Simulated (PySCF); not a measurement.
Cl$_{4}$Zr, triplet, geometry from GFN2-xTB (such geometries of metal compounds can be far from the true shape) (the multiplicity is a formal guess) (core potentials on Zr). Base run: DF-B3LYP/def2-SV(P) (PySCF).

Here is a job for PySCF.
```python
from pyscf import gto, scf, dft

mol = gto.M(
    atom='''
Zr    0.000000   -0.000000   -0.000000
Cl    1.861245   -0.584673   -1.272201
Cl    0.668813    0.481947    2.178299
Cl   -1.019449    1.875283   -0.931992
Cl   -1.510609   -1.772557    0.025893
''',
    basis='def2-sv(p)',
    ecp={'Zr': 'def2-sv(p)'},
    charge=0,
    spin=2,
    verbose=4,
)

mf = dft.UKS(mol)
mf.xc = 'b3lyp'
mf = mf.density_fit(auxbasis='def2-universal-jkfit')
mf.kernel()
mf.analyze()
```

Variants of this job, named by their change:

```csv
change,ΔE vs base (kcal/mol),<S^2>,SCF cycles,outcome
base,0.000,2.005,38,converged
charge = 2; multiplicity = 3,-,-,50,not converged
charge = 0; multiplicity = 5,-,-,50,not converged
charge = 1; multiplicity = 4,255.7,3.761,50,converged
charge = -1; multiplicity = 2,-137.1,0.751,23,converged
charge = 0; multiplicity = 5; reference = restricted open-shell,-,-,50,not converged
charge = 0; multiplicity = 7,-,-,50,not converged
charge = -1; multiplicity = 2; reference = restricted open-shell,-136.9,0.750,23,converged
charge = 1; multiplicity = 2,143.9,0.760,36,converged
charge = 0; multiplicity = 7; reference = restricted open-shell,-,-,50,not converged
reference = restricted open-shell,0.74,2.000,34,converged
charge = 0; multiplicity = 1,-118.9,0.000,9,converged
```

Open shells are given as the SCF converged; they aren't shown to be the lowest states, and a large step between rows can be another state.

All states are at the same geometry, so the differences are vertical. Another spin state of an ion may lie lower. Anions depend strongly on diffuse functions, and one that lies above the neutral species isn't bound at this level. A row whose <S^2> is well above S(S+1) is a mixture of spin states.
